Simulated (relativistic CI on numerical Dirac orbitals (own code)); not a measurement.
# What each ingredient does to the levels of Cm⁶⁰⁺

Base calculation: Dirac-Coulomb-Breit CI, separate exchange-only KLI orbitals for each configuration, model QED, unscaled Slater integrals.

CI space (outside the closed core [Ar] 3d10): 4s²4p⁶, 4s²4p⁵4d, 4s²4p⁵4f, 4s4p⁶4d, 4s4p⁶4f, 4p⁶4d4f, 4s²4p⁵5s, 4s²4p⁵5p, 4s²4p⁵5d, 4s4p⁶5s, 4s²4p⁵5f, 4s4p⁶5p, 4s²4p⁵5g, 4p⁶4f5s, 4s4p⁶5d, 4s²4p⁵6s, 4s4p⁶5f, 4s²4p⁵6p, 4s4p⁶5g, 4s²4p⁵6d, 4s²4p⁵6f, 4p⁶4d², 4p⁵4d³, 4p⁵4d²4f, 4p⁵4d²5s, 4p⁵4d²5p, 4p⁶4f², 4p⁵4d4f², 4p⁵4f³, 4p⁵4f²5s, 4p⁵4f²5p, 4p⁶4d5s, 4p⁵4d4f5s, 4p⁵4d5s², 4p⁵4d5s5p. Double excitations out of closed p, d and f shells are left out; levels of such configurations are missing from the list, as are those of other unlisted configurations, and high levels can miss mixing partners. These lack a partner that the ground configuration has and come out too high: 4s²4p⁵5d, 4s²4p⁵5f, 4s²4p⁵5g, 4s²4p⁵6s, 4s²4p⁵6p.

The lowest level and the first level of each name with at least 55 % of one term (blank where a level has no safe partner in the second run):

```csv
Level,Base (eV),Shift (eV)
4s²4p⁶ ¹S0,0.00,0.00
4s²4p⁵4d ³P°0,228.98,-16.85
4s²4p⁵4d ³P°1,237.53,-25.41
4s²4p⁵4d ³F°3,239.98,-22.57
4s²4p⁵4d ³F°4,310.81,-93.40
4s²4p⁵4d ³D°3,322.39,-93.52
4s²4p⁵4d ¹P°1,348.16,
4s²4p⁵4f ³D1,590.25,-92.05
4s²4p⁵4f ³D2,598.89,-100.69
4s²4p⁵4d ³F°2,618.23,
4s²4p⁵4f ³G5,618.82,-119.82
4s²4p⁵4f ³F4,628.92,
4s²4p⁵4f ¹D2,630.04,
4s4p⁶4d ³D1,805.65,-440.06
4s4p⁶4d ³D2,810.13,-444.54
4s4p⁶4d ³D3,878.97,-513.38
4s4p⁶4d ¹D2,891.29,-508.40
4s²4p⁵4f ³G3,979.61,
4s4p⁶4f ³F°2,1164.86,-514.40
4s4p⁶4f ³F°3,1167.54,-517.09
4s4p⁶4f ³F°4,1187.62,-537.16
4s4p⁶4f ¹F°3,1193.40,-536.84
```

At this charge energies of transitions that change n are usually good to better than 1 %, and those within a shell (Δn = 0) to a few per cent.

**Question.** One thing was changed in a second run, which moved the levels as shown. Which?
A. QED terms removed
B. Breit term removed
C. configuration mixing switched off
D. non-relativistic limit

**Answer.** D. Non-relativistic limit. Without relativity the fine structure collapses and s electrons lose their extra binding.

LS names give the leading component of a level, which can be under half, so a name can repeat, a term be missing and a line seem to break the LS rules.

Time and hardware: of two timed runs behind this, the shorter took 1.9 s of wall time and the longer 4.4 s, on one thread of Intel Xeon Platinum 8375C (Ice Lake). The hosts were shared with other jobs.
